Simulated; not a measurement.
Total energies of C$_{5}$H$_{9}$BO$_{4}$, SMILES `CC1=CC(C)=[O+][B-](O)(O)O1`.

Cartesian coordinates in Å:
```
C 2.595 0.174 0.887
C 1.203 -0.013 0.397
C 0.328 1.052 0.223
C -0.889 0.808 -0.401
C -1.814 1.904 -0.796
O -1.270 -0.372 -0.702
B -0.603 -1.628 -0.093
O -0.688 -2.708 -0.982
O -1.175 -1.861 1.168
O 0.872 -1.212 0.115
H 2.849 1.225 1.007
H 3.292 -0.300 0.192
H 2.700 -0.338 1.847
H 0.632 2.060 0.463
H -2.745 1.796 -0.233
H -1.388 2.887 -0.607
H -2.066 1.804 -1.853
H -0.294 -2.532 -1.836
H -1.539 -2.746 1.206
```

The species carries charge 0 and has multiplicity 1. All single points use the PBE0-D4/def2-TZVP geometry. It is one conformer, not always the lowest. Basis def2-TZVPP.

RPA on PBE orbitals: Hartree–Fock energy of these orbitals -518.98511 Eh, correlation -2.90446 Eh (frozen core).

```
functional  energy without D4 (Eh)  D4 term (kJ/mol)
    B97M-V              -522.01317                 –
   r2SCAN0              -521.73682             -14.8
```

(1) Give the same for LDA (SPW92), PBE, revPBE, BLYP, r2SCAN, PBE0, B3LYP, r2SCANh, HSE06 (plane-wave form), BHLYP, CAM-B3LYP, LC-ωPBE, ωB97X-V, ωB97M-V, B2PLYP, PBE-QIDH. (Best estimate.)

B3LYP takes the VWN-RPA correlation (the form of Gaussian; ORCA's B3LYP/G). HSE06 is the plane-wave form, built on full-range PBE exchange. The double hybrids freeze the cores in their second-order part.

Results:

(1) The program gave:
```tsv
functional	energy without D4 (Eh)	D4 term (kJ/mol)
LDA (SPW92)	-517.86930	–
PBE	-521.46242	-46.9
revPBE	-521.90393	-152.8
BLYP	-521.92270	-102.9
r2SCAN	-521.80573	-13.0
PBE0	-521.48774	-39.9
B3LYP	-522.08520	-74.2
r2SCANh	-521.77721	-13.6
HSE06 (plane-wave form)	-521.46172	-37.0
BHLYP	-521.79697	-52.3
CAM-B3LYP	-521.86138	-40.1
LC-ωPBE	-521.74460	–
ωB97X-V	-521.91567	–
ωB97M-V	-521.89960	–
B2PLYP	-521.68559	–
PBE-QIDH	-521.41469	–
```

LC-ωPBE has ω = 0.4 bohr⁻¹.

Wall times of runs on this molecule (19 atoms): LC-wPBE/def2-TZVPP single point, 9.5 s; PBE0-D4/def2-TZVPP single point, 11 s; wB97X-V/def2-TZVPP single point, 12 s; B97M-V/def2-TZVPP single point, 13 s; wB97M-V/def2-TZVPP single point, 15 s; PBE0-D4/def2-TZVP relaxation, 55 s. They ran on one NVIDIA H100 GPU, with 5 threads of AMD EPYC 7R13. The hosts and some GPUs were shared, and the program was a development build.
